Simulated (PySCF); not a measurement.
ethylene glycol (C2H6O2), singlet, at a GFN2-xTB geometry.

The PySCF input:
```python
from pyscf import gto, scf, dft

mol = gto.M(
    atom='''
O     1.388627   -0.506554    0.021946
C     0.631635    0.668434   -0.198355
C    -0.809647    0.235748   -0.470992
O    -1.376300   -0.403433    0.640800
H     2.302154   -0.267360    0.203737
H     0.657454    1.313703    0.689952
H     1.016993    1.228516   -1.060371
H    -1.428327    1.110285   -0.681176
H    -0.816259   -0.430666   -1.345054
H    -0.762555   -1.099674    0.907025
''',
    basis='sto-3g',
    charge=0,
    spin=0,
    verbose=4,
)

mf = dft.RKS(mol)
mf.xc = 'wb97x'
mf.grids.atom_grid = (99, 590)
mf.grids.prune = None
mf.kernel()
```

Problem. What does this run give for the HOMO-LUMO gap, number of basis functions, Mulliken (on the basis functions themselves) charges in atom order?

Solution. 
```json
{
  "HOMO-LUMO gap": "17.61 eV",
  "number_of_basis_functions": "26",
  "Mulliken (on the basis functions themselves) charges in atom order": "O1 -0.30, C2 -0.05, C3 -0.04, O4 -0.29, H5 0.20, H6 0.07, H7 0.06, H8 0.08, H9 0.07, H10 0.20"
}
```
